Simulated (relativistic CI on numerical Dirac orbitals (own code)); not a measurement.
# Sensitivity of the levels of Cn73+ to α and to the nuclear radius

Calculated at this level of theory: Dirac-Coulomb-Breit CI, KLI orbitals optimised for each configuration, derivatives by finite differences, unscaled Slater integrals, QED left out (own radial code, finite nucleus).

CI space (outside the closed core [Ar] 3d10): 4s2 4p6 4d3, 4s2 4p6 4d2 4f, 4s2 4p6 4d 4f2, 4s2 4p5 4d4, 4s 4p6 4d4, 4p6 4d5, 4s2 4p6 4d 4f 5s, 4s2 4p6 4d2 5s. Levels of other configurations are missing.

With x = (α/α₀)² − 1 an excitation energy changes as ω = ω₀ + qx; K = 2q/ω₀ is the relative enhancement. Terms are leading LS components, so labels can repeat. The field-shift factor is F = δν/δ⟨r²⟩ for the transition from the lowest level.

Lowest level 4s2 4p6 4d3 2D_3/2.

```tsv
Level	ω₀ (cm⁻¹)	q (cm⁻¹)	K	F (GHz/fm²)
4s2 4p6 4d3 4F_5/2	1236226	1.356e+06	2.19	389
4s2 4p6 4d3 4P_3/2	1266226	1.355e+06	2.14	388
4s2 4p6 4d3 2H_9/2	1297085	1.348e+06	2.08	395
4s2 4p6 4d3 4P_1/2	1299060	1.355e+06	2.09	385
4s2 4p6 4d3 2G_7/2	1301105	1.354e+06	2.08	390
4s2 4p6 4d3 2D_5/2	1443177	1.366e+06	1.89	394
4s2 4p6 4d3 4F_7/2	2521292	2.711e+06	2.15	780
4s2 4p5 4d4 2P°_3/2	2553714	265400	0.208	478
4s2 4p6 4d3 4F_9/2	2554980	2.71e+06	2.12	784
4s2 4p6 4d3 4P_3/2	2576367	2.716e+06	2.11	775
4s2 4p6 4d3 2P_1/2	2595127	2.715e+06	2.09	777
4s2 4p6 4d3 4P_5/2	2595386	2.713e+06	2.09	770
4s2 4p6 4d3 2H_11/2	2610336	2.706e+06	2.07	790
```

At this charge energies of transitions that change n are usually good to better than 1 %, and those within a shell (Δn = 0) to a few per cent.
